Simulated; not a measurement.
Lu II, 70 electrons, occupied as [Kr] 4d10 4f14 5s2 5p5.75 6s2 5f0.25 (fractional occupations, a model configuration).

Method: Dirac Kohn-Sham, BP86, spin-unpolarised, spherical densities, finite nucleus; open shells fill j = l - 1/2 first; Fermi nuclear charge, rms radius 5.37 fm; computed with a radial shooting solver on a logarithmic mesh with Libxc functionals.

Energy parts (hartree):
total: -14580.5327
kinetic: 16247.6904
electron-nucleus: -36223.6988
Hartree: 5699.1119
exchange-correlation: -303.6362

Orbitals (lengths in bohr, moments of r in powers of bohr; <r^-3> diverges for s and p1/2):
[
 {"orbital": "1s1/2", "occ.": "2", "eigenvalue (hartree)": "-2321.223", "<r>": "0.01932", "<r^-3>": "-", "small-component weight": "7.11e-02"},
 {"orbital": "2s1/2", "occ.": "2", "eigenvalue (hartree)": "-395.2497", "<r>": "0.08124", "<r^-3>": "-", "small-component weight": "1.60e-02"},
 {"orbital": "2p1/2", "occ.": "2", "eigenvalue (hartree)": "-377.3480", "<r>": "0.06740", "<r^-3>": "-", "small-component weight": "1.61e-02"},
 {"orbital": "2p3/2", "occ.": "4", "eigenvalue (hartree)": "-336.2655", "<r>": "0.07501", "<r^-3>": "14150", "small-component weight": "1.46e-02"},
 {"orbital": "3s1/2", "occ.": "2", "eigenvalue (hartree)": "-89.90033", "<r>": "0.2122", "<r^-3>": "-", "small-component weight": "5.22e-03"},
 {"orbital": "3p1/2", "occ.": "2", "eigenvalue (hartree)": "-81.96283", "<r>": "0.2020", "<r^-3>": "-", "small-component weight": "5.16e-03"},
 {"orbital": "3p3/2", "occ.": "4", "eigenvalue (hartree)": "-73.20084", "<r>": "0.2162", "<r^-3>": "3145", "small-component weight": "4.75e-03"},
 {"orbital": "3d3/2", "occ.": "4", "eigenvalue (hartree)": "-59.69813", "<r>": "0.1898", "<r^-3>": "539.8", "small-component weight": "4.63e-03"},
 {"orbital": "3d5/2", "occ.": "6", "eigenvalue (hartree)": "-57.78530", "<r>": "0.1942", "<r^-3>": "465.6", "small-component weight": "4.52e-03"},
 {"orbital": "4s1/2", "occ.": "2", "eigenvalue (hartree)": "-18.23772", "<r>": "0.4779", "<r^-3>": "-", "small-component weight": "1.69e-03"},
 {"orbital": "4p1/2", "occ.": "2", "eigenvalue (hartree)": "-15.00316", "<r>": "0.4850", "<r^-3>": "-", "small-component weight": "1.61e-03"},
 {"orbital": "4p3/2", "occ.": "4", "eigenvalue (hartree)": "-13.01006", "<r>": "0.5177", "<r^-3>": "715.3", "small-component weight": "1.45e-03"},
 {"orbital": "4d3/2", "occ.": "4", "eigenvalue (hartree)": "-7.68662", "<r>": "0.5410", "<r^-3>": "106.0", "small-component weight": "1.26e-03"},
 {"orbital": "4d5/2", "occ.": "6", "eigenvalue (hartree)": "-7.32291", "<r>": "0.5526", "<r^-3>": "89.60", "small-component weight": "1.22e-03"},
 {"orbital": "5s1/2", "occ.": "2", "eigenvalue (hartree)": "-2.66860", "<r>": "1.167", "<r^-3>": "-", "small-component weight": "3.49e-04"},
 {"orbital": "5p1/2", "occ.": "2", "eigenvalue (hartree)": "-1.76787", "<r>": "1.303", "<r^-3>": "-", "small-component weight": "2.78e-04"},
 {"orbital": "5p3/2", "occ.": "3.75", "eigenvalue (hartree)": "-1.50875", "<r>": "1.411", "<r^-3>": "91.07", "small-component weight": "2.39e-04"},
 {"orbital": "4f5/2", "occ.": "6", "eigenvalue (hartree)": "-0.81443", "<r>": "0.7106", "<r^-3>": "14.34", "small-component weight": "7.78e-04"},
 {"orbital": "4f7/2", "occ.": "8", "eigenvalue (hartree)": "-0.75827", "<r>": "0.7255", "<r^-3>": "13.64", "small-component weight": "7.58e-04"},
 {"orbital": "6s1/2", "occ.": "2", "eigenvalue (hartree)": "-0.46084", "<r>": "3.160", "<r^-3>": "-", "small-component weight": "5.01e-05"},
 {"orbital": "5d3/2", "occ.": "0", "eigenvalue (hartree)": "-0.42311", "<r>": "2.216", "<r^-3>": "5.442", "small-component weight": "9.61e-05"},
 {"orbital": "5d5/2", "occ.": "0", "eigenvalue (hartree)": "-0.40513", "<r>": "2.285", "<r^-3>": "4.456", "small-component weight": "9.02e-05"},
 {"orbital": "6p1/2", "occ.": "0", "eigenvalue (hartree)": "-0.30027", "<r>": "3.838", "<r^-3>": "-", "small-component weight": "3.43e-05"},
 {"orbital": "6p3/2", "occ.": "0", "eigenvalue (hartree)": "-0.27399", "<r>": "4.093", "<r^-3>": "9.543", "small-component weight": "3.11e-05"},
 {"orbital": "7s1/2", "occ.": "0", "eigenvalue (hartree)": "-0.14306", "<r>": "7.765", "<r^-3>": "-", "small-component weight": "1.06e-05"},
 {"orbital": "5f5/2", "occ.": "0.25", "eigenvalue (hartree)": "-0.06702", "<r>": "10.77", "<r^-3>": "0.008202", "small-component weight": "2.78e-06"},
 {"orbital": "5f7/2", "occ.": "0", "eigenvalue (hartree)": "-0.06700", "<r>": "10.78", "<r^-3>": "0.008697", "small-component weight": "2.81e-06"}
]

The highest occupied level is 5f5/2 at -1.824 eV. The configuration is held as typed, so some empty levels lie below it. The density falls to 0.001 e/bohr^3 at r = 4.57 bohr. The electron density at the nucleus is 1.112e+06 e/bohr^3.

Cost: the calculation behind this took 0.21 s on one thread (processor not recorded).
